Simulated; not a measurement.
Geometry (Å), basis def2-QZVPP:
```xyz
2

In     0.00000     0.00000    -0.60420
Cl     0.00000     0.00000     1.74152
```

Output of a run of the program:

```
WARN dft: RAYON_NUM_THREADS=1 ignored (pool sized by the plan → 1); use --threads N
Functional definition: PBE0
integrals: 0.06 GiB planned
858 factors; their error is unknown
mean field: 0.72 GiB planned
mean field evaluation 1: about -17677.8846 eV, gradient 3.8e1 eV
mean field evaluation 2: about -17587.0687 eV, gradient 1.1e2 eV
mean field evaluation 4: about -17685.6822 eV, gradient 6.6e0 eV
mean field evaluation 8: about -17685.9191 eV, gradient 5.7e-2 eV
mean field evaluation 16: about -17685.9843 eV, gradient 1.5e-5 eV
mean field -17685.98425726 eV, -649.9479334637 hartree, gradient 1.5e-5 eV, S^2 0.757874; 1 other end points of the search recorded, 0 dependent functions left out
reference -17685.98428395 eV, -649.9479344446 hartree; 19, 18 occupied and 133, 134 virtual orbitals, 858 factors
Total energy: -17685.98428395 eV, -649.9479344446 hartree
```

### Question
Write an input that produces this run.

### Answer
Several could match; the one computed here: 
```yaml
crystal:
  periodic: [false, false, false]
  atoms:
    - {symbol: In, position_ang: [-0.00000000, -0.00000000, -0.60420182]}
    - {symbol: Cl, position_ang: [0.00000000, 0.00000000, 1.74152289]}
basis:
  gaussian:
    orbitals: def2-QZVPP.json
hamiltonian:
  xc: {name: PBE0}
total_charge: 1
magnetization: {spin_polarized: true, initial_magnetization: 1}
``` A basis named .json is the Basis Set Exchange file of that set.

Keys are those of the program.
